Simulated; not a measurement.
Problem. Species: Ts. Configuration: [Rn] 5f14 6d10 7s2 7p5 (a chosen configuration; the ground configuration is not known). All-electron calculation, scalar-relativistic Kohn-Sham, PBE, spin-polarised, spherical densities, finite nucleus; open shells are filled with parallel spins first (spin-orbit coupling, left out, can overturn this in heavy ions); Fermi nuclear charge, rms radius 6.13 fm (estimated from 0.836 A^(1/3) + 0.57 fm). Program: a radial shooting solver on a logarithmic mesh with Libxc functionals. Some entries of the table are withheld. Estimate them.

orbital  occ.  eigenvalue (eV)  r(max) (bohr)
1s up       1        -217276.7       0.004617
1s down     1        -217276.7       0.004617
2s up       1        -45274.09        0.03127
2s down     1        -45274.08        0.03127
2p up       3        -32821.86        0.02996
2p down     3        -32821.86        0.02996
3s up       1        -12277.94        0.09150
3s down     1        -12277.93        0.09150
3p up       3        -8977.657         0.1018
3p down     3        -8977.650         0.1018
3d up       5        -7161.963        0.08482
3d down     5        -7161.958        0.08482
4s up       1        -3598.383         0.2033
4s down     1        -3598.375         0.2033
4p up       3        -2532.974         0.2319
4p down     3        -2532.966         0.2319
4d up       5        -1843.801         0.2351
4d down     5        -1843.792         0.2351
4f up       7        -1228.692         0.1973
4f down     7        -1228.684         0.1973
5s up       1        -985.0278         0.4031
5s down     1        -985.0117         0.4031
5p up       3        -626.2868         0.4684
5p down     3        -626.2723         0.4684
5d up       5        -370.6720         0.5136
5d down     5        -370.6540         0.5136
6s up       1        -206.0742         0.7831
6s down     1        -206.0332         0.7831
5f up       7        -140.1805         0.5554
5f down     7        -140.1561         0.5554
6p up       3        -103.0918            (1)
6p down     3        -103.0561            (2)
6d up       5              (3)          1.180
6d down     5              (4)          1.179
7s up       1              (5)          1.676
7s down     1              (6)          1.671
7p up       3          -6.4088          2.374
7p down     2          -5.8684          2.369

Solution. 
(1) 6p up r(max) (bohr): 0.9539
(2) 6p down r(max) (bohr): 0.9539
(3) 6d up eigenvalue (eV): -31.2294
(4) 6d down eigenvalue (eV): -31.1156
(5) 7s up eigenvalue (eV): -24.7374
(6) 7s down eigenvalue (eV): -24.3730

Run time: the calculation behind this took 0.5 s of wall time on one thread (processor not recorded).
